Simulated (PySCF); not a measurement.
C₄H₁₂SeSi, SMILES CC(C)(C)[SiH2][SeH], GFN2-xTB optimised geometry.

```
18

C      1.36    -0.12     0.00
C     -0.16    -0.12     0.00
C     -0.66    -0.83     1.26
C     -0.67     1.32     0.00
Si    -0.84    -1.06    -1.53
Se    -0.25     0.00    -3.47
H      1.76     0.39    -0.88
H      1.74     0.40     0.88
H      1.76    -1.14     0.01
H     -1.75    -0.84     1.29
H     -0.31    -1.86     1.29
H     -0.30    -0.32     2.15
H     -0.29     1.86     0.87
H     -1.76     1.35     0.04
H     -0.35     1.85    -0.90
H     -0.29    -2.42    -1.58
H     -2.30    -1.07    -1.56
H      0.97     0.56    -2.99
```

Density from PBE/def2-SVP in PySCF at that geometry.

Minimum of the electron density along straight lines between bonded atoms, close to the bond critical point (lines longer than 1.1 times the sum of covalent radii, or with two minima, are not listed):

```tsv
bond	length / Å	ρ at the minimum / e bohr⁻³	∇²ρ there / e bohr⁻⁵	position (fraction from the first atom)
C1–C2	1.528	0.239	-0.51	0.50
C2–C3	1.528	0.239	-0.51	0.50
C2–C4	1.528	0.239	-0.51	0.50
C2–Si5	1.919	0.112	0.26	0.62
Si5–Se6	2.288	___	___	0.35
C1–H7	1.091	0.272	-0.97	0.63
C1–H8	1.090	0.273	-0.98	0.63
C1–H9	1.088	0.274	-0.99	0.63
C3–H10	1.088	0.275	-0.99	0.63
C3–H11	1.088	0.274	-0.99	0.63
C3–H12	1.090	0.273	-0.98	0.63
C4–H13	1.090	0.272	-0.97	0.63
C4–H14	1.088	0.274	-0.99	0.63
C4–H15	1.090	0.274	-0.99	0.63
Si5–H16	1.465	0.117	0.32	0.49
Si5–H17	1.461	0.118	0.31	0.49
Se6–H18	1.435	0.182	___	0.62
```

What belongs in the gaps?


- Si5–Se6, ρ at the minimum / e bohr⁻³: 0.086
- Si5–Se6, ∇²ρ there / e bohr⁻⁵: 0.06
- Se6–H18, ∇²ρ there / e bohr⁻⁵: -0.21
